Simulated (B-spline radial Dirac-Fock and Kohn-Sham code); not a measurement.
## Rf⁺: photoemission with 2010 eV photons

System: rutherfordium as Rf⁺, 1s2 2s2 2p6 3s2 3p6 3d10 4s2 4p6 4d10 4f14 5s2 5p6 5d10 5f14 6s2 6p6 6d1 7s2 (predicted ground configuration).

Input of the calculation (task.json; shells as n, l, electrons):

```json
{"items": [{
  "Z": 104,
  "q": 1,
  "cfg": [[1, 0, 2], [2, 0, 2], [2, 1, 6], [3, 0, 2], [3, 1, 6], [3, 2, 10], [4, 0, 2], [4, 1, 6], [4, 2, 10], [4, 3, 14], [5, 0, 2], [5, 1, 6], [5, 2, 10], [5, 3, 14], [6, 0, 2], [6, 1, 6], [6, 2, 1], [7, 0, 2]],
  "A": 267,
  "rrms": 5.9532,
  "do": ["binding", "quiet", "photo"],
  "hv": [33.1, 39.7, 67.0, 270.0, 312.0, 579.0, 661.0, 671.0, 673.0, 750.0, 1910.0, 2010.0, 2610.0, 2780.0, 3010.0, 5610.0, 5970.0, 8790.0, 26900.0, 30000.0, 39800.0, 47500.0, 82800.0, 113000.0]
}]}
```

Command: `python xray_run.py task.json out`

These are calculated numbers from a radial atomic solver; the model is a relativistic central-field model (Hartree-Slater potential of the initial state, Latter tail, multipole expansion of the photon field, Dirac-Fock thresholds). The asymmetry parameter β is from the dipole term alone. Kinetic energies are from the vacuum level. Open shells are spread statistically over j, without multiplet splitting.

```
subshell  electrons  binding (eV)  kinetic (eV)  σ (kb)     β
   4p3/2          4        1593.8         416.2    89.5  0.42
   4d3/2          4        1256.7         753.3     129  0.41
   4d5/2          6        1174.7         835.3     198  0.86
   4f5/2          6         729.7        1280.3     257  0.89
   4f7/2          8         707.0        1303.0     324  0.92
      5s          2         560.9        1449.1    7.80  1.19
   5p1/2          2         467.8        1542.2    6.33  1.13
   5p3/2          4         343.5        1666.5    28.1  1.15
   5d3/2          4         206.6        1803.4    31.3  0.98
   5d5/2          6         188.1        1821.9    45.6  1.31
   5f5/2          6         32.61        1977.4    29.3  1.10
   5f7/2          8         29.72        1980.3    36.1  1.11
      6s          2         95.99        1914.0    1.78  1.27
   6p1/2          2         64.46        1945.5    1.30  1.28
   6p3/2          4         42.86        1967.1    4.50  1.23
   6d3/2        0.4         13.24        1996.8   0.232  1.05
   6d5/2        0.6         12.57        1997.4   0.305  1.35
      7s          2         14.05        1995.9   0.209  1.28
```

Branching ratios of the spin-orbit partners (statistical value in brackets): 4d 1.53 (1.50), 4f 1.26 (1.33), 5p 4.44 (2.00), 5d 1.46 (1.50), 5f 1.23 (1.33), 6p 3.46 (2.00), 6d 1.31 (1.50).

Run: 16 s of CPU time on 1 thread of Neoverse-N1 (shared host), peak memory 0.50 GiB.
